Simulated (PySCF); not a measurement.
**In(NHMe2)2H3: computed shieldings and shifts**

In(NHMe2)2H3, C4H17InN2, point group C1.

Geometry:
```json
{"atom": "In1", "x (Å)": "-0.096", "y (Å)": "-0.160", "z (Å)": "-0.009"}
{"atom": "N2", "x (Å)": "-0.078", "y (Å)": "-0.194", "z (Å)": "2.515"}
{"atom": "C3", "x (Å)": "-1.434", "y (Å)": "-0.316", "z (Å)": "3.015"}
{"atom": "C4", "x (Å)": "0.636", "y (Å)": "0.954", "z (Å)": "3.041"}
{"atom": "H5", "x (Å)": "0.442", "y (Å)": "-1.047", "z (Å)": "2.718"}
{"atom": "H6", "x (Å)": "-1.906", "y (Å)": "-1.213", "z (Å)": "2.592"}
{"atom": "H7", "x (Å)": "-2.021", "y (Å)": "0.556", "z (Å)": "2.685"}
{"atom": "H8", "x (Å)": "-1.486", "y (Å)": "-0.368", "z (Å)": "4.120"}
{"atom": "H9", "x (Å)": "0.680", "y (Å)": "0.968", "z (Å)": "4.148"}
{"atom": "H10", "x (Å)": "1.661", "y (Å)": "0.968", "z (Å)": "2.643"}
{"atom": "H11", "x (Å)": "0.136", "y (Å)": "1.875", "z (Å)": "2.706"}
{"atom": "N12", "x (Å)": "-0.119", "y (Å)": "-0.169", "z (Å)": "-2.531"}
{"atom": "C13", "x (Å)": "0.506", "y (Å)": "-1.384", "z (Å)": "-3.018"}
{"atom": "C14", "x (Å)": "0.475", "y (Å)": "1.043", "z (Å)": "-3.061"}
{"atom": "H15", "x (Å)": "-1.116", "y (Å)": "-0.186", "z (Å)": "-2.741"}
{"atom": "H16", "x (Å)": "-0.004", "y (Å)": "-2.260", "z (Å)": "-2.591"}
{"atom": "H17", "x (Å)": "1.553", "y (Å)": "-1.412", "z (Å)": "-2.679"}
{"atom": "H18", "x (Å)": "0.497", "y (Å)": "-1.465", "z (Å)": "-4.122"}
{"atom": "H19", "x (Å)": "0.466", "y (Å)": "1.083", "z (Å)": "-4.168"}
{"atom": "H20", "x (Å)": "-0.058", "y (Å)": "1.921", "z (Å)": "-2.669"}
{"atom": "H21", "x (Å)": "1.521", "y (Å)": "1.110", "z (Å)": "-2.724"}
{"atom": "H22", "x (Å)": "1.662", "y (Å)": "-0.149", "z (Å)": "-0.046"}
{"atom": "H23", "x (Å)": "-0.981", "y (Å)": "1.357", "z (Å)": "0.036"}
{"atom": "H24", "x (Å)": "-0.963", "y (Å)": "-1.691", "z (Å)": "-0.011"}
```

GIAO calculations in PySCF 2.14 on the PBE0-D3(BJ)/def2-SVP structure: isolated species, scalar relativity only through the core potential, equivalent atoms averaged; basis pcSseg-1 (def2-TZVP on In).

(1) Give the isotropic shieldings (ppm) with KT2, PBE0.

(2) And the chemical shifts, against references computed in the same way?

(3) Which part of the shielding of N2/N12 depends on the functional?

Results:

(1) 
```csv
atoms,environment,KT2,PBE0
N2/N12,"nitrogen bonded to 2 C, In, H",214.2,222.2
C3/C4/C13/C14,"carbon bonded to N, 3 H",143.7,146.4
H22/H23/H24,hydrogen on a In bonded to 2 N,26.46,26.79
H6/H7/H8/H9/H10/H11/H16/H17/H18/H19/H20/H21,hydrogen on a carbon bonded to N,28.84,29.01
H5/H15,"hydrogen on a nitrogen bonded to 2 C, In",30.93,31.18
HOMO–LUMO gap (eV),–,5.25,7.28
```

(2) 
```tsv
atoms	nucleus, reference	KT2	PBE0
N2/N12	¹⁵N, NH3	50.1	43.5
C3/C4/C13/C14	¹³C, TMS	39.5	38.0
H22/H23/H24	¹H, TMS	4.72	4.48
H6/H7/H8/H9/H10/H11/H16/H17/H18/H19/H20/H21	¹H, TMS	2.33	2.26
H5/H15	¹H, TMS	0.25	0.08
```

(3) Diamagnetic: KT2 325, PBE0 324 ppm; paramagnetic: KT2 -110, PBE0 -102 ppm. The diamagnetic part, set mainly by inner electrons, hardly moves; the paramagnetic part goes with low-lying magnetically allowed excitations and carries the spread.

In is described by an effective core potential, so it has no shielding of its own here; spin–orbit effects on the atoms bonded to it, which can be large, are absent, and the values of these neighbours are rough. Experimental scales use liquid or dissolved standards, which lie at an offset from isolated NH3 (liquid NH3: subtract about 20 ppm).

Wall-clock times with 24 atoms in the input: PBE0/pcSseg-1 In:def2-TZVP NMR shielding, 56 s; KT2/pcSseg-1 In:def2-TZVP NMR shielding, 65 s. They ran on one thread of Arm Neoverse V2. Each time covers all that its run computed. The hosts were shared with other jobs, which can slow a run.
